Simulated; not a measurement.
The numbers below are computed, except where a source is named.
Q: All-electron atom: Ra IV in [Hg] 6p5. Code: a radial shooting solver on a logarithmic mesh with Libxc functionals. Model: Dirac Kohn-Sham, PBE, spin-unpolarised, spherical densities, finite nucleus; open shells fill j = l - 1/2 first; Fermi nuclear charge, rms radius 5.7211 fm. Some entries of the table are withheld. Estimate them.

orbital,occ.,eigenvalue (eV),<r^2> (bohr^2)
1s1/2,2,-103924.6,0.0002965
2s1/2,2,-19100.87,0.004399
2p1/2,2,-18406.03,0.003056
2p3/2,4,-15331.06,0.004227
3s1/2,2,-4755.482,0.02844
3p1/2,2,-4436.928,0.02565
3p3/2,4,-3737.002,0.03185
3d3/2,4,-3219.120,0.02404
3d5/2,6,-3073.952,0.02571
4s1/2,2,-1184.699,0.1335
4p1/2,2,-1042.615,0.1340
4p3/2,4,-864.4344,0.1628
4d3/2,4,-634.3868,0.1647
4d5/2,6,-601.2808,0.1741
4f5/2,6,-300.1885,0.1748
4f7/2,8,-291.9567,0.1798
5s1/2,2,-265.2656,0.6001
5p1/2,2,(1),(2)
5p3/2,4,(3),(4)
5d3/2,4,-96.2015,1.087
5d5/2,6,-90.6317,1.156
6s1/2,2,-57.8866,3.038
6p1/2,2,-43.4101,3.835
6p3/2,3,-37.1922,4.742
7s1/2,0,-19.6439,14.26
5f5/2,0,-18.4601,4.365
5f7/2,0,-18.0783,4.563

A: 
(1) 5p1/2 eigenvalue (eV): -212.3467
(2) 5p1/2 <r^2> (bohr^2): 0.6626
(3) 5p3/2 eigenvalue (eV): -173.2468
(4) 5p3/2 <r^2> (bohr^2): 0.8094

The run behind this took 0.2 s on one thread (processor not recorded).
